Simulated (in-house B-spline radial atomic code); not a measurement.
A calculation on Db⁺: its settings, and results tabulated from the run. Method: Dirac-Kohn-Sham AM05, spherical fractional occupations, Fermi nucleus of rms radius 5.95995 fm. Calculated with an all-electron radial atomic-structure program (B-spline basis).

Command:
```bash
python run_scf.py task.json out
```
Settings (nuclear radius in fm, mass in u):
```
Z                105
configuration    [Rn] 5f14 6d2 7s2
hamiltonian      dirac
method           am05
spin_polarised   False
nucleus          fermi
rms_radius       5.95995
atomic_mass      268.12567
speed_of_light   137.035999084
```

Output (hartree, bohr):
```
 radial grid: 80 intervals, B-splines of order 8, outer radius 60 bohr

 iter        energy (Eh)    residual
    1      -39696.157102    2.79e+00
    2      -39699.169171    3.70e-01
    3      -39700.844089    9.20e-02
    4      -39701.011201    4.61e-02
    5      -39700.992889    3.17e-02
    6      -39701.016962    1.80e-02
    7      -39701.027132    1.93e-03
    8      -39701.027255    9.08e-05
    9      -39701.027255    1.18e-05
   10      -39701.027255    2.83e-07

 total energy                    -39701.02725
 kinetic                           53079.1826
 electron-nucleus                -106624.1121
 Hartree                           14442.7488
 exchange-correlation               -598.8466

 first-order corrections (not in the total)
   Gaunt                            68.9140
   retardation                      -7.1129
   frequency dependence             -1.8788
   self-energy                      62.1340
   Uehling                         -19.4889
   Wichmann-Kroll                    1.1796
   recoil                            0.0422

 orbital      occ     eigenvalue          <r>       <r^2>       <1/r>       r_max    small
 1s1/2      2.000     -5915.8043    0.0110691 0.000176064      159.01    0.006225  1.75e-01
 2s1/2      2.000     -1165.8910    0.0454963  0.00253063     41.6478     0.03913  4.24e-02
 2p1/2      2.000     -1132.2546    0.0359357  0.00167483     41.8818     0.02655  4.28e-02
 2p3/2      4.000      -854.3384    0.0481053   0.0028257     26.6062     0.03735  3.38e-02
 3s1/2      2.000      -306.5238     0.119544   0.0165389      14.841      0.1116  1.48e-02
 3p1/2      2.000      -290.4736     0.111155   0.0145837     14.8108      0.1022  1.48e-02
 3p3/2      4.000      -224.2832     0.132868   0.0205696     10.7415      0.1233  1.22e-02
 3d3/2      4.000      -199.0477     0.113636   0.0151664     10.6478     0.09369  1.21e-02
 3d5/2      6.000      -186.8544     0.119748   0.0167138     9.95974     0.09904  1.15e-02
 4s1/2      2.000       -84.2174     0.257122   0.0748612     6.35537      0.2471  5.65e-03
 4p1/2      2.000       -76.5705     0.253206    0.073228     6.26244      0.2417  5.57e-03
 4p3/2      4.000       -58.2051      0.29388   0.0981498     4.86908      0.2811  4.53e-03
 4d3/2      4.000       -46.1902     0.286252   0.0943912     4.70173      0.2672  4.31e-03
 4d5/2      6.000       -43.0344     0.297545    0.101747     4.45721      0.2778  4.09e-03
 5s1/2      2.000       -20.4259     0.515997    0.298089     2.91526      0.4974  2.05e-03
 5p1/2      2.000       -17.1474     0.528068    0.313618     2.80755      0.5047  1.94e-03
 5p3/2      4.000       -12.1595     0.611963     0.42069     2.26497      0.5815  1.53e-03
 4f5/2      6.000       -27.1960     0.278173   0.0896335     4.23253      0.2294  3.74e-03
 4f7/2      8.000       -26.2945     0.283496   0.0929416     4.14111      0.2339  3.65e-03
 5d3/2      4.000        -7.3710     0.659778    0.494354     2.05023      0.6088  1.30e-03
 5d5/2      6.000        -6.6445     0.687324    0.536423     1.94856      0.6321  1.21e-03
 6s1/2      2.000        -3.3831      1.11282     1.38294     1.22956       1.025  5.23e-04
 6p1/2      2.000        -2.3389      1.21781     1.66607     1.10917       1.095  4.34e-04
 6p3/2      4.000        -1.4978      1.48201      2.4732    0.875236       1.308  2.92e-04
 5f5/2      6.000        -1.2387     0.887641      0.9401     1.48609      0.7163  7.47e-04
 5f7/2      8.000        -1.1159     0.914113     1.00007     1.44237      0.7315  7.11e-04
 6d3/2      0.800        -0.4232      2.19113     5.61367    0.586096       1.721  1.28e-04
 6d5/2      1.200        -0.3730      2.35296     6.48412    0.543302       1.836  1.09e-04
 7s1/2      2.000        -0.4907      2.89812     9.41667    0.435966       2.544  7.34e-05

 Slater integrals (Eh)
   F0(6d3/2,6d3/2)               0.413923
   F2(6d3/2,6d3/2)               0.215504
   F0(6d3/2,6d5/2)               0.398916
   F2(6d3/2,6d5/2)               0.206680
   G2(6d3/2,6d5/2)               0.205864
   G4(6d3/2,6d5/2)               0.135432
   F0(6d3/2,7s1/2)               0.345892
   G2(6d3/2,7s1/2)               0.128617
   F0(6d5/2,6d5/2)               0.385580
   F2(6d5/2,6d5/2)               0.200187
   F4(6d5/2,6d5/2)               0.131493
   F0(6d5/2,7s1/2)               0.338169
   G2(6d5/2,7s1/2)               0.139120
   F0(7s1/2,7s1/2)               0.310989
```

Run time, properties included: 3 s on 1 thread of Arm Neoverse V2, with other jobs on the host.

For the Dirac Hamiltonian the kinetic term is c α·p + (β - 1)c².
